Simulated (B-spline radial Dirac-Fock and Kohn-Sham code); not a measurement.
## Auger decay of the N3 hole in Cf²⁺

System: Cf²⁺, configuration [Rn] 5f10.

The run's input, task.json:

```json
{"items": [{
  "Z": 98,
  "q": 2,
  "cfg": [[1, 0, 2], [2, 0, 2], [2, 1, 6], [3, 0, 2], [3, 1, 6], [3, 2, 10], [4, 0, 2], [4, 1, 6], [4, 2, 10], [4, 3, 14], [5, 0, 2], [5, 1, 6], [5, 2, 10], [5, 3, 10], [6, 0, 2], [6, 1, 6]],
  "A": 251,
  "rrms": 5.8435,
  "do": ["binding", "quiet", "decay"],
  "holes": ["K", "L1", "L2", "L3", "M1", "M2", "M3", "M4", "M5", "N1", "N2", "N3", "N4", "N5", "N6", "N7"]
}]}
```

Launch: `python xray_run.py task.json out`

The computed values come from a radial finite-basis atomic code: a relativistic independent-particle model: LDA orbitals of the hole state, radiative multipoles to third order, Auger rates from the Coulomb interaction with a continuum orbital, Dirac-Fock energies. Kinetic energies are configuration averages from the vacuum level; the two-hole energies are estimated from single-hole states.

```
transition  kinetic energy (eV)  width (meV)  share (%)
   N3-N5O3                59.80         1410       15.7
   N3-N4O4                119.8          202        2.2
   N3-N4O5                132.1          297        3.3
   N3-N5O4                178.9         1280       14.3
   N3-N5O5                192.3         1530       17.1
   N3-N5P1                266.5          237        2.6
   N3-N5P2                292.8          214        2.4
   N3-N5P3                307.6          186        2.1
   N3-N7O1                308.5          251        2.8
   N3-N5O6                321.0          132        1.5
   N3-N5O7                322.8          165        1.8
   N3-N7O2                388.2          187        2.1
   N3-N6O3                457.5          541        6.0
   N3-N7O3                473.5          656        7.3
   N3-N7O5                606.0          111        1.2
   N3-O3O5                872.1          123        1.4
```

Coster-Kronig rates are the weakest part of this model and often come out 1.5 to 2.5 times too large. The listed channels hold 84 % of the non-radiative rate. Summed by principal shells, of 8.97 eV in all: NNO 80.8 %, NNP 10.8 %, NOO 6.7 %, NOP 1.0 %, NNN 0.7 %.
